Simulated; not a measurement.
Results of a calculation; reference values are marked as such.
Species: Fl. Configuration: [Rn] 5f14 6d10 7s2 7p2 (a chosen configuration; the ground configuration is not known). Code: a radial shooting solver on a logarithmic mesh with Libxc functionals. Model: non-relativistic Kohn-Sham, TPSS, spin-polarised, spherical densities, point nucleus; open shells are filled with parallel spins first (spin-orbit coupling, left out, can overturn this in heavy ions); meta-GGA in the generalised Kohn-Sham scheme; relativity is left out, which matters for an element this heavy.

X-ray form factor f0, the Fourier transform of the density (f0(0) = 114):

sin(theta)/lambda (1/angstrom)  f0 (electrons)
0.05                                   112.217
0.1                                    107.859
0.15                                   102.527
0.2                                     97.051
0.25                                    91.678
0.3                                     86.504
0.4                                     77.089
0.5                                     69.189
0.6                                     62.640
0.8                                     52.223
1                                       44.176
1.25                                    36.855
1.5                                     31.750
2                                       24.103

The run behind this took 0.36 s of wall time on one thread (processor not recorded).
